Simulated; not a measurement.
Results of a calculation; reference values are marked as such.
Isoelectronic series with 47 electrons, each ion in its NIST ground configuration. Level of theory: Dirac Kohn-Sham, PBE, spin-unpolarised, spherical densities, finite nucleus; open shells are shared between the two j in proportion to 2j + 1; Fermi nuclear charge, rms radius of each element as measured or else 0.836 A^(1/3) + 0.57 fm (a radial shooting solver on a logarithmic mesh with Libxc functionals). Total energies (hartree) and orbital eigenvalues (hartree) (* marks an orbital that is empty in some or all of the ions):

ion    configuration  E (hartree)     5s1/2*      4d5/2
Ag     [Kr] 4d10 5s1  -5317.13068   -0.16191   -0.26554
Cs8+   [Kr] 4d10 5s1   -7774.3300   -4.37474   -6.57033
Eu16+  [Kr] 4d10 4f1  -10770.1113  -11.60919  -17.12727
Lu24+  [Kr] 4d10 4f1  -14337.0844  -21.94005  -32.07948
Au32+  [Kr] 4d10 4f1  -18516.7847  -35.36782  -51.14333
Fr40+  [Kr] 4d10 4f1  -23366.8864  -52.07373  -74.29039
Am48+  [Kr] 4d10 4f1  -28967.7710  -72.33387  -101.5197
Lr56+  [Kr] 4d10 4f1  -35435.1608  -96.54774  -132.8418

Time and hardware: 8 timed runs behind this took 0.16 to 0.18 s of wall time each (median 0.17 s), on one thread (processor not recorded).
